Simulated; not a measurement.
All-electron atom: the mendelevium ion Md2+ in [Rn] 5f13 (the NIST ground configuration).

Method: scalar-relativistic Kohn-Sham, PBEsol, spin-polarised, spherical densities, point nucleus; open shells are filled with parallel spins first (spin-orbit coupling, left out, can overturn this in heavy ions); hard spherical wall at 7 bohr; computed with a radial shooting solver on a logarithmic mesh with Libxc functionals.

Energy parts (eV):
part                       energy
total                  -969951.20
kinetic                1199384.93
electron-nucleus      -2508900.18
Hartree                 354613.38
exchange-correlation    -15049.33

Orbitals (lengths in bohr, moments of r in powers of bohr; r(90%) holds 90 % of the orbital's charge):
orbital,occ.,eigenvalue (eV),r(90%)
1s up,1,-146661.6,0.0221
1s down,1,-146661.6,0.0221
2s up,1,-28466.61,0.0776
2s down,1,-28466.60,0.0776
2p up,3,-22706.31,0.0779
2p down,3,-22706.31,0.0779
3s up,1,-7402.503,0.188
3s down,1,-7402.358,0.188
3p up,3,-5839.383,0.202
3p down,3,-5839.227,0.202
3d up,5,-4690.207,0.190
3d down,5,-4690.082,0.190
4s up,1,-1992.910,0.392
4s down,1,-1992.811,0.392
4p up,3,-1485.285,0.433
4p down,3,-1485.200,0.433
4d up,5,-1047.492,0.457
4d down,5,-1047.397,0.457
4f up,7,-607.4623,0.459
4f down,7,-607.3184,0.459
5s up,1,-470.4061,0.782
5s down,1,-469.9776,0.782
5p up,3,-307.2181,0.897
5p down,3,-306.6819,0.897
5d up,5,-156.6344,1.06
5d down,5,-156.0277,1.06
5f up,7,-20.6140,1.73
5f down,6,-20.0481,1.74
6s up,1,-77.3963,1.75
6s down,1,-76.8866,1.75
6p up,3,-40.4468,2.28
6p down,3,-40.0983,2.29
6d up,0,-12.9151,3.90
6d down,0,-12.7873,3.92
7s up,0,-15.7525,4.40
7s down,0,-15.6763,4.41
7p up,0,-9.2973,5.18
7p down,0,-9.2468,5.19

The highest occupied level is 5f down at -20.048 eV. Spin moment in Bohr magnetons: 1.

The calculation behind this took 0.53 s (wall time) on one thread (processor not recorded).
